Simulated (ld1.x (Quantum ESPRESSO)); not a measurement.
# francium (Fr) PAW: all-electron and pseudo phase curves

| Item | Value |
| --- | --- |
| Element | francium (Fr) |
| Generator | ld1.x (Quantum ESPRESSO) 7.5 |
| Type | PAW |
| Functional | LDA (PZ) |
| Relativity | scalar-relativistic |
| Frozen core | [Xe] 4f14 5d10 |
| Valence charge | 9 |
| Reference configuration | 6s2 6p6 6d0 7s1 7p0 |
| Partial waves | 6s (bound): rcut 2.60, rcutus 3.60 bohr; 7s (bound): rcut 2.60, rcutus 3.60 bohr; 6p (bound): rcut 3.00, rcutus 3.20 bohr; 7p (bound, empty): rcut 3.00, rcutus 3.20 bohr; 6d (bound, empty): rcut 4.00, rcutus 4.50 bohr; 6d channel at 0.4 Ry: rcut 4.00, rcutus 4.50 bohr; 5f channel at 0.3 Ry: rcut 2.80, rcutus 3.60 bohr; 5f channel at 2.95 Ry: rcut 2.80, rcutus 3.60 bohr |
| Local potential | all-electron potential smoothed inside 2.65 bohr (lloc = -2) |
| Core correction | Bessel-smoothed model core, default radius (core density twice the valence density) |
| Augmentation charge | GAUSS, radius 2.90 bohr |

The phase is arctan(r·u′/u) with u = r·R(r), unwrapped; energies in Ry, scanned from -4 to 5 Ry. A pole is an energy at which the radial function vanishes at the test radius. The pseudo phase is shifted by a multiple of π to meet the all-electron one at the reference energy, and phase errors are pseudo minus all-electron; the curves can meet again beyond the range given. Levels narrower than the energy grid can be missing from the lists of poles. n/a: not evaluated, since a narrow level or a reset projector energy made the automatic matching unsafe.

```tsv
channel	radius (bohr)	reference energy (Ry)	poles, all-electron	poles, pseudo	unbroken range about the reference energy with phases within 0.05 rad	phase error 1 Ry above the reference energy (rad)
s	4.91	-0.17	0.43, 3.06	0.43, 2.71, 4.88	n/a	n/a
p	4.91	-0.05	-0.88, 1.09, 3.96	-0.88, 0.94, 2.18	below 1.0	-0.043
d	4.91	-0.02	0.32, 2.27	0.32, 2.33	below 3.1	+0.005
f	4.91	0.30	0.64, 1.83, 4.20	0.63, 1.84, 4.28	the whole range	+0.002
```

The ghost test of this file was not conclusive. Its overlap operator is not positive definite in a basis up to 400 Ry (lowest eigenvalue p -0.39), so the file is unfit for use: the generalised eigenproblem breaks down once the basis is large enough, and its test numbers describe a broken file.

Phases in the p channel:

```tsv
E (Ry)	all-electron	pseudo
-4.00	1.466	1.466
-3.52	1.458	1.458
-3.04	1.449	1.449
-2.56	1.437	1.437
-2.08	1.420	1.419
-1.60	1.393	1.392
-1.12	1.323	1.323
-0.64	-1.802	-1.802
-0.16	-2.042	-2.042
0.32	-3.991	-4.010
0.80	-4.622	-4.652
1.28	-4.757	-4.930
1.76	-4.880	-7.721
2.24	-5.409	-7.864
2.72	-7.551	-7.939
3.20	-7.757	-8.049
3.68	-7.826	-8.592
4.16	-7.871	-10.642
4.64	-7.916	-10.865
```

Timing: the run behind this took 2.1 s of wall time on one thread (processor not recorded).
